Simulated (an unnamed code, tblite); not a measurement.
Cost and result up the ladder for Ge3C4 (the lowest singlet isomer of a short search) (7 atoms). Charge 0, multiplicity 1. Geometry: PBE0-D4/def2-SVP.

```xyz
7

Ge    0.164    1.867    1.099
Ge   -0.311   -1.696   -1.321
Ge    0.684   -0.792    1.033
C     1.098    0.917   -0.435
C     0.960   -0.122   -1.140
C    -1.367   -0.606    0.030
C    -1.228    0.433    0.735
```

The unnamed code on 4 threads of Arm Neoverse V2 on a shared host; xTB runs through tblite. Times are rough, summed over both states, and most runs start from the orbitals of an earlier one. PBE0-D4/def2-TZVP serves as the yardstick here, not as an exact answer. The other state is a quintet at its own geometry, which has other bonds, so the gap mixes isomer and spin.

The xTB rows come from tblite. Correlated methods freeze 31 core orbitals; core or outer-core shells of Ge are correlated, in sets that lack core-valence functions. At PBE0-D4/def2-TZVP a singlet of charge 0 lies 3.30 eV below the quintet, each at its own geometry. The structure comes from a short search, and lower isomers may exist.

Run but left out: HF/STO-3G (singlet: restricted singlet, unstable in another Hartree–Fock run and untested here); HF/def2-TZVP (singlet: restricted singlet, unstable towards broken spin symmetry); MP2/def2-TZVP (quintet: ⟨S²⟩ 6.73, where a pure state has 6.00).

Correlated methods converge slowly with the basis.

xTB has no spin-polarisation term.

```json
{"level": "GFN1-xTB", "functions": "43", "wall time": "–"}
{"level": "GFN2-xTB", "functions": "43", "wall time": "–"}
{"level": "LDA (SPW92)/def2-TZVP", "functions": "268", "wall time": "6.3 s"}
{"level": "PBE-D4/def2-TZVP (with forces)", "functions": "268", "wall time": "13 s"}
{"level": "r2SCAN-D4/def2-TZVP", "functions": "268", "wall time": "29 s"}
{"level": "PBE0-D4/def2-TZVP", "functions": "268", "wall time": "40 s"}
{"level": "B2PLYP/def2-TZVP", "functions": "268", "wall time": "42 s"}
```

**Question.** Estimate what each level gives for the quintet − singlet (eV).

**Answer.** 
```json
{"level": "GFN1-xTB", "quintet − singlet (eV)": "2.54", "difference from PBE0-D4/def2-TZVP (eV)": "-0.76", "remarks": "–"}
{"level": "GFN2-xTB", "quintet − singlet (eV)": "3.58", "difference from PBE0-D4/def2-TZVP (eV)": "0.28", "remarks": "–"}
{"level": "LDA (SPW92)/def2-TZVP", "quintet − singlet (eV)": "3.62", "difference from PBE0-D4/def2-TZVP (eV)": "0.33", "remarks": "–"}
{"level": "PBE-D4/def2-TZVP (with forces)", "quintet − singlet (eV)": "3.16", "difference from PBE0-D4/def2-TZVP (eV)": "-0.14", "remarks": "–"}
{"level": "r2SCAN-D4/def2-TZVP", "quintet − singlet (eV)": "2.94", "difference from PBE0-D4/def2-TZVP (eV)": "-0.35", "remarks": "–"}
{"level": "PBE0-D4/def2-TZVP", "quintet − singlet (eV)": "3.30", "difference from PBE0-D4/def2-TZVP (eV)": "0.00", "remarks": "–"}
{"level": "B2PLYP/def2-TZVP", "quintet − singlet (eV)": "3.48", "difference from PBE0-D4/def2-TZVP (eV)": "0.18", "remarks": "spin-contaminated (⟨S²⟩ 6.13) (quintet)"}
```
